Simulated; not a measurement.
Harmonic frequencies (cm⁻¹) at PBE0-D4/def2-TZVP from the program: 41, 88, 105, 190, 270, 341, 359, 476, 502, 669, 716, 754, 769, 817, 835, 871, 880, 925, 953, 1008, 1060, 1182, 1270, 1413, 2199, 2202, 2205, 2208, 2992, 3024.

Each molecule was computed in one conformer, which needn't be the lowest.

(1) Which molecule is it?
A. `[NH2][Al]([F])[PH2]`
B. `C=C(N)OC`
C. `FCC=C=S`
D. `F[SiH2]B1CO[SiH2]1`

Answers

(1) D.

Wall-clock times of runs on species here: PBE0-D4/def2-TZVP vibrational analysis (4 runs), 74 s to 3.6 min each. They ran on 2 to 4 threads of various Arm Neoverse and Intel Xeon processors. Shared hosts; development build.
